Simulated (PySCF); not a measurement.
## Inner-shell spinors of the heavy atoms in Ag(PMe3)Br, C3H9AgBrP

Bonds: Ag1-P2 2.352 Å, Ag1-Br15 2.416 Å, P2-C3 1.828 Å, P2-C4 1.828 Å, P2-C5 1.828 Å. C3 carries H6, H7, H8; C4 carries H9, H10, H11; C5 carries H12, H13, H14.

Level of theory for the core levels: PBE0/pcSseg-1 (x2c-TZVPall-2c with s functions decontracted on Ag, x2c-TZVPall-2c with s functions decontracted on Br), gas phase, finite nuclei, structure from PBE0-D3(BJ)/def2-SVP (PySCF 2.14 with density-fitted X2C routines).

Spinor energies are not binding energies: they lack relaxation and carry the functional's self-interaction error, while the splittings of deep shells compare well with spectra.

Task: List the spinor energies −ε of Ag1 between 25 eV and 9 keV with their spin–orbit splittings (2c X2C, spin–orbit coupling included (SNSO)).

Result: 
```json
{"shell": "2s", "−ε (eV)": "3758.6", "splitting (eV)": ""}
{"shell": "2p1/2", "−ε (eV)": "3490.0", "splitting (eV)": "175.00"}
{"shell": "2p3/2", "−ε (eV)": "3315.0", "splitting (eV)": ""}
{"shell": "3s", "−ε (eV)": "699.0", "splitting (eV)": ""}
{"shell": "3p1/2", "−ε (eV)": "591.9", "splitting (eV)": "31.26"}
{"shell": "3p3/2", "−ε (eV)": "560.6", "splitting (eV)": ""}
{"shell": "3d3/2", "−ε (eV)": "371.5", "splitting (eV)": "6.17"}
{"shell": "3d5/2", "−ε (eV)": "365.3", "splitting (eV)": ""}
{"shell": "4s", "−ε (eV)": "100.96", "splitting (eV)": ""}
{"shell": "4p1/2", "−ε (eV)": "66.77", "splitting (eV)": "5.19"}
{"shell": "4p3/2", "−ε (eV)": "61.58", "splitting (eV)": ""}
```

Task: List the spinor energies −ε of Br15 between 25 eV and 9 keV with their spin–orbit splittings (two-component X2C with spin–orbit coupling (screened-nuclear two-electron part)).

Result: 
| shell | −ε (eV) | splitting (eV) |
| --- | --- | --- |
| 2s | 1752.7 |  |
| 2p1/2 | 1576.2 | 47.25 |
| 2p3/2 | 1529.0 |  |
| 3s | 244.84 |  |
| 3p1/2 | 183.11 | 6.92 |
| 3p3/2 | 176.19 |  |
| 3d3/2 | 69.16 | 1.06 |
| 3d5/2 | 68.10 |  |

Run time: the PySCF run behind this (15 atoms in its input) took 9.4 min (wall time) on one thread of Intel Xeon Platinum 8259CL, with a peak memory of 2 GiB. The host was shared, so the time is rough.
